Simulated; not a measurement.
Results at the PBE0-D4/def2-TZVP geometry: size of the dipole moment (B3LYP/def2-TZVPP) 1.50 D; HOMO energy (ωB97M-V/def2-TZVPP) -10.54 eV; size of the dipole moment (PBE/def2-TZVPP) 1.44 D.

Each molecule was computed in one conformer, which needn't be the lowest.

**Question.** Which molecule gave them?
A. `C=C[Si](N)(Cl)OC`
B. `F[Si](S)(Cl)Cl`
C. `CO[Si](C)(O)Br`
D. `[SiH3]O[SiH3]`

**Answer.** C. The others give `[SiH3]O[SiH3]`: 0.28, -11.03, 0.24; `F[Si](S)(Cl)Cl`: 1.17, -10.54, 1.12; `C=C[Si](N)(Cl)OC`: 2.05, -9.90, 2.06.

B3LYP here is the variant with VWN-RPA as its local correlation; programs differ in this.

Wall-clock times of runs on species here: PBE0-D4/def2-TZVP relaxation (4 runs), 6.5 s to 1.9 min each. They ran on 2 to 4 threads of AMD EPYC 7R13 or Arm Neoverse V2 (where recorded), plus one NVIDIA H100 GPU for 2 of the runs. Some shared hosts and GPUs; development build.
